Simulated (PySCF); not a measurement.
Predicted microwave data (PBE0/def2-SVPD in PySCF (dipole) on a GFN2-xTB geometry, gas phase) for one isomer of C5H8OS:

```
Rotational constants : A = 3233, B = 2023, C = 1512 MHz
Dipole components    : |μa| = 1.68 D, |μb| = 1.01 D, |μc| = 0.45 D
Inertial defect      : -71.92 u·Å²
κ                    : -0.41
```

**Question.** Which candidate fits, each taken in the one conformer that was computed?
A. `[CH3:1][S@@:2](=[O:3])[C@@H:4]1[C@@H:5]2[CH2:6][C@H:7]12` with C1–S2–C4–C5 133°
B. `[CH3:1][C@@H:2]1[CH2:3][C:4](=[O:5])[CH2:6][S:7]1` with C1–C2–C3–C4 -81°, C2–C3–C4–O5 153°, C3–C4–C6–S7 1°, C4–C6–S7–C2 19°
C. `[CH2:1]=[CH:2][CH2:3][O:4][C:5]([CH3:6])=[S:7]` with C1–C2–C3–O4 136°, C2–C3–O4–C5 177°, C3–O4–C5–C6 180°
D. `[CH3:1][O:2][C@H:3]1[CH2:4][CH:5]=[CH:6][S:7]1` with C1–O2–C3–C4 173°, O2–C3–C4–C5 107°, C3–C4–C5–C6 10°, C5–C6–S7–C3 -7°, O2–C3–S7–C6 -107°
E. `[O:1]=[C:2]1[CH2:3][CH2:4][S:5][CH2:6][CH2:7]1` with O1–C2–C3–C4 -118°, C2–C3–C4–S5 -63°, C3–C4–S5–C6 59°, C4–S5–C6–C7 -59° (tetrahydrothiopyran-4-one)

**Answer.** B. It is C[C@@H]1CC(=O)CS1, an asymmetric top, point group C1. The candidates at the same level (rigid rotor, commonest isotopes):

| SMILES | A (MHz) | B (MHz) | C (MHz) | μa (D) | μb (D) | μc (D) | Δ (u·Å²) | point group | rotor |
| --- | --- | --- | --- | --- | --- | --- | --- | --- | --- |
| C=CCOC(C)=S | 4681 | 1101 | 918.8 | 1.64 | 1.71 | 0.09 | -16.90 | C1 | near-prolate asymmetric top |
| O=C1CCSCC1 | 3928 | 1868 | 1401 | 1.34 | 0.00 | 0.59 | -38.57 | Cs | asymmetric top |
| CO[C@H]1CC=CS1 | 3907 | 1899 | 1419 | 0.35 | 0.90 | 0.61 | -39.39 | C1 | asymmetric top |
| C[S@@](=O)[C@@H]1[C@@H]2C[C@@H]21 | 4493 | 1664 | 1463 | 3.83 | 2.66 | 0.45 | -70.80 | C1 | asymmetric top |
| C[C@@H]1CC(=O)CS1 | 3233 | 2023 | 1512 | 1.68 | 1.01 | 0.45 | -71.92 | C1 | asymmetric top |

`CO[C@H]1CC=CS1` has A 21 % too high; `C=CCOC(C)=S` has B 46 % too low; `C[S@@](=O)[C@@H]1[C@@H]2C[C@@H]21` has A 39 % too high; `O=C1CCSCC1` has A 21 % too high. No structure here is proved a minimum.

Run times: 5 timed runs behind this (TDDFT PBE0/def2-SVPD; inputs of 15 atoms) took 29 to 43 s of wall time each (median 34 s), on one thread of Arm Neoverse V1 or Arm Neoverse V2 (where recorded). Some hosts were shared with other jobs.
